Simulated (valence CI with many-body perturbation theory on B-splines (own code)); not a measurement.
**Fm⁶⁸⁺: electric-dipole lines**

Computed by relativistic CI+MBPT: four valence electrons over a frozen Dirac-Fock core [Ar] 3d10, a basis of 11 s, 11 p, 9 d, 7 f, 5 g, 2 h, 1 i functions for each j, with the one-electron correlation potential Σ1, the two-electron term Σ2, the three-electron term Σ3, Breit, model QED; selected CI, second order for the rest (own B-spline code, finite nucleus).

The last digits are not significant, and no measured levels were compared; by estimate large intervals hold to a few tenths of a per cent, small ones and those within an open d or f shell to about a per cent.

Lines 151 to 200 of 246 in falling wavelength, among levels below 1574.8 eV, chosen from the strongest by gf and those to the six lowest levels. Wavelengths and rates use the calculated energies. Electric multipoles are in the length gauge, E1 and E2 with the static RPA response of the core. Weak lines are less certain than strong ones. Lines between different terms over intervals too small for the method are left out, as are lines whose strength nearly cancels. The highest levels of a list are the least certain.

Levels are named by their leading jj configuration (3d3/2^4 stands for four electrons in 3d with j = 3/2), which in mixed levels can hold well under half, so a name can repeat and another be missing. Letters in brackets count levels of one name in rising energy.

```csv
λ vac (nm),Upper,Lower,A (s⁻¹),S (a.u.)
1.815,(4s 4p1/2 4p3/2^2) J=2 [b],(4s^2 4p1/2 4p3/2) J=2,9.08e+12,1.34e-01
1.814,(4s 4p1/2 4p3/2 4d3/2) J=1 [b],(4s^2 4p1/2 4d3/2) J=2,3.77e+12,3.33e-02
1.809,(4s 4p1/2 4p3/2 4d3/2) J=2 [c],(4s^2 4p1/2 4d3/2) J=2,7.85e+11,1.15e-02
1.809,(4s 4p1/2 4p3/2^2) J=1 [b],(4s^2 4p1/2 4p3/2) J=2,8.17e+12,7.16e-02
1.807,(4s 4p1/2 4p3/2 4d5/2) J=1 [c],(4s^2 4p1/2 4d5/2) J=2,2.94e+12,2.57e-02
1.806,(4s 4p1/2 4p3/2 4d5/2) J=2 [c],(4s^2 4p1/2 4d5/2) J=3,5.39e+12,7.84e-02
1.805,(4s 4p1/2 4p3/2 4d3/2) J=1 [c],(4s^2 4p1/2 4d3/2) J=2,5.97e+12,5.20e-02
1.804,(4s 4p1/2 4p3/2 4d3/2) J=3 [c],(4s^2 4p1/2 4d3/2) J=2,6.66e+12,1.35e-01
1.803,(4p1/2^2 4p3/2^2) J=2,(4s 4p1/2^2 4p3/2) J=2,3.23e+12,4.67e-02
1.802,(4s 4p1/2 4p3/2^2) J=1 [a],(4s^2 4p1/2 4p3/2) J=1,6.44e+12,5.58e-02
1.802,(4s 4p1/2 4p3/2 4d5/2) J=3 [d],(4s^2 4p1/2 4d5/2) J=3,5.70e+12,1.15e-01
1.801,(4s 4p1/2 4p3/2 4d5/2) J=2 [c],(4s^2 4p1/2 4d5/2) J=2,6.74e+11,9.72e-03
1.799,(4s 4p1/2 4p3/2^2) J=2 [b],(4s^2 4p1/2 4p3/2) J=1,9.81e+10,1.41e-03
1.794,(4s 4p1/2 4p3/2 4d5/2) J=2 [d],(4s^2 4p1/2 4d5/2) J=3,2.32e+12,3.31e-02
1.792,(4s 4p1/2 4p3/2^2) J=1 [b],(4s^2 4p1/2 4p3/2) J=1,3.52e+12,3.00e-02
1.790,(4s 4p1/2 4p3/2 4d5/2) J=2 [d],(4s^2 4p1/2 4d5/2) J=2,4.73e+12,6.69e-02
1.766,(4s 4p1/2 4p3/2 4d3/2) J=1 [a],(4s 4p1/2^2 4p3/2) J=1,1.34e+06,1.09e-08
1.766,(4s 4p1/2 4p3/2 4d3/2) J=0 [a],(4s 4p1/2^2 4p3/2) J=1,8.36e+11,2.27e-03
1.764,(4s 4p1/2 4p3/2 4d3/2) J=2 [a],(4s 4p1/2^2 4p3/2) J=1,4.30e+11,5.82e-03
1.754,(4s 4p1/2 4p3/2 4d3/2) J=1 [d],(4s^2 4p1/2 4d3/2) J=2,1.68e+11,1.35e-03
1.747,(4s 4p1/2 4p3/2 4d3/2) J=2 [d],(4s^2 4p1/2 4d3/2) J=2,1.46e+12,1.92e-02
1.713,(4s 4p1/2 4p3/2 4d3/2) J=1 [a],(4s 4p1/2^2 4p3/2) J=2,1.23e+11,9.16e-04
1.711,(4s 4p1/2 4p3/2 4d3/2) J=2 [a],(4s 4p1/2^2 4p3/2) J=2,8.79e+11,1.09e-02
1.701,(4s 4p1/2 4p3/2 4d3/2) J=3 [a],(4s 4p1/2^2 4p3/2) J=2,1.93e+11,3.27e-03
1.695,(4s 4p1/2 4p3/2 4d3/2) J=2 [b],(4s 4p1/2^2 4p3/2) J=1,1.66e+11,2.00e-03
1.682,(4s 4p1/2 4p3/2 4d3/2) J=1 [b],(4s 4p1/2^2 4p3/2) J=1,4.18e+11,2.95e-03
1.677,(4s 4p1/2 4p3/2 4d3/2) J=2 [c],(4s 4p1/2^2 4p3/2) J=1,5.27e+10,6.14e-04
1.674,(4s 4p1/2 4p3/2 4d3/2) J=1 [c],(4s 4p1/2^2 4p3/2) J=1,2.05e+10,1.42e-04
1.665,(4s^2 4d3/2^2) J=2,(4s^2 4p1/2 4d3/2) J=1,1.18e+13,1.34e-01
1.652,(4s 4p1/2 4p3/2 4d5/2) J=2 [b],(4s^2 4p1/2 4d3/2) J=1,3.14e+12,3.49e-02
1.647,(4s 4p1/2 4p3/2 4d3/2) J=2 [b],(4s 4p1/2^2 4p3/2) J=2,1.77e+12,1.95e-02
1.642,(4s^2 4p3/2 4d3/2) J=2,(4s^2 4p1/2 4p3/2) J=2,9.57e+12,1.05e-01
1.638,(4s^2 4p3/2 4d3/2) J=3,(4s^2 4p1/2 4p3/2) J=2,1.05e+13,1.60e-01
1.636,(4s 4p1/2 4p3/2 4d3/2) J=3 [b],(4s 4p1/2^2 4p3/2) J=2,8.09e+12,1.22e-01
1.635,(4s^2 4p3/2 4d3/2) J=1,(4s^2 4p1/2 4p3/2) J=2,1.67e+12,1.08e-02
1.634,(4s 4p1/2 4p3/2 4d3/2) J=1 [b],(4s 4p1/2^2 4p3/2) J=2,7.23e+12,4.67e-02
1.632,(4s 4p1/2 4p3/2 4d5/2) J=2 [a],(4s^2 4p1/2 4d3/2) J=2,1.42e+09,1.53e-05
1.632,(4s^2 4d3/2^2) J=0,(4s^2 4p1/2 4d3/2) J=1,2.63e+13,5.64e-02
1.630,(4s 4p1/2 4p3/2 4d3/2) J=1 [d],(4s 4p1/2^2 4p3/2) J=1,1.69e+13,1.08e-01
1.630,(4s 4p1/2 4p3/2 4d3/2) J=2 [c],(4s 4p1/2^2 4p3/2) J=2,1.34e+13,1.43e-01
1.629,(4s^2 4p3/2 4d3/2) J=2,(4s^2 4p1/2 4p3/2) J=1,6.41e+12,6.83e-02
1.626,(4s 4p1/2 4p3/2 4d3/2) J=1 [c],(4s 4p1/2^2 4p3/2) J=2,5.06e+12,3.22e-02
1.626,(4s 4p1/2 4p3/2 4d3/2) J=3 [c],(4s 4p1/2^2 4p3/2) J=2,4.19e+12,6.22e-02
1.624,(4s 4p1/2 4p3/2 4d3/2) J=2 [d],(4s 4p1/2^2 4p3/2) J=1,1.02e+13,1.08e-01
1.622,(4s^2 4p3/2 4d3/2) J=0,(4s^2 4p1/2 4p3/2) J=1,1.28e+13,2.70e-02
1.622,(4s^2 4p3/2 4d3/2) J=1,(4s^2 4p1/2 4p3/2) J=1,1.18e+13,7.47e-02
1.621,(4s 4p1/2 4p3/2 4d3/2) J=0 [b],(4s 4p1/2^2 4p3/2) J=1,1.30e+13,2.74e-02
1.619,(4s^2 4p1/2 4d3/2) J=1,(4s^2 4p1/2^2) J=0,1.80e+13,1.13e-01
1.615,(4s 4p1/2 4p3/2 4d5/2) J=3 [a],(4s^2 4p1/2 4d3/2) J=2,3.17e+08,4.61e-06
1.601,(4s 4p1/2 4p3/2 4d5/2) J=3 [b],(4s^2 4p1/2 4d3/2) J=2,1.37e+09,1.95e-05
```

Cost: the calculation behind this took 3.5 min on one thread of Arm Neoverse V1. The host was shared with other jobs, which can slow a run.
